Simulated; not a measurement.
The numbers below are computed, except where a source is named.
Cm III, configuration [Rn] 5f7 7s1 (not the ground configuration). Code: a radial shooting solver on a logarithmic mesh with Libxc functionals. Model: non-relativistic Kohn-Sham, PBE, spin-polarised, spherical densities, point nucleus; open shells are filled with parallel spins first (spin-orbit coupling, left out, can overturn this in heavy ions); relativity is left out, which matters for an element this heavy.

Radial electron density D(r) = 4 pi r^2 rho(r):

```
   r/bohr * D(r) (the largest magnitude, 179, reaches the edge; | marks zero)
0.0009821 | *
 0.001153 |  *
 0.001353 |  *
 0.001587 |    *
 0.001863 |     *
 0.002186 |       *
 0.002545 |         *
 0.002986 |           *
 0.003504 |              *
 0.004112 |                  *
 0.004826 |                      *
 0.005663 |                          *
 0.006593 |                              *
 0.007737 |                                 *
 0.009079 |                                    *
  0.01065 |                                     *
   0.0125 |                                     *
  0.01467 |                                    *
  0.01722 |                                   *
  0.02004 |                                   *
  0.02352 |                                    *
   0.0276 |                                       *
  0.03239 |                                            *
  0.03801 |                                                  *
  0.04461 |                                                      *
  0.05193 |                                                      *
  0.06095 |                                                   *
  0.07152 |                                               *
  0.08393 |                                               *
  0.09849 |                                                  *
   0.1156 |                                                     *
   0.1346 |                                                    *
   0.1579 |                                             *
   0.1853 |                                     *
   0.2175 |                                    *
   0.2552 |                                       *
   0.2995 |                                        *
   0.3486 |                                 *
   0.4091 |                      *
   0.4801 |              *
   0.5634 |            *
   0.6611 |             *
   0.7759 |           *
   0.9105 |        *
     1.06 |     *
    1.244 |    *
     1.46 |  *
    1.713 |  *
     2.01 | *
    2.359 |*
    2.746 *
    3.223 *
    3.782 *
    4.438 *
    5.208 *
    6.112 *
    7.115 *
     8.35 *
    9.798 *
```

D(r) has 5 maxima, at r = 0.0118, 0.0487, 0.121, 0.283, 0.651 bohr, and minima at 0.0200, 0.0800, 0.209, 0.563 bohr, inside which lie 1.91, 11.45, 31.00, 62.42 electrons.

Time and hardware: the calculation behind this took 0.19 s of wall time on one thread (processor not recorded).
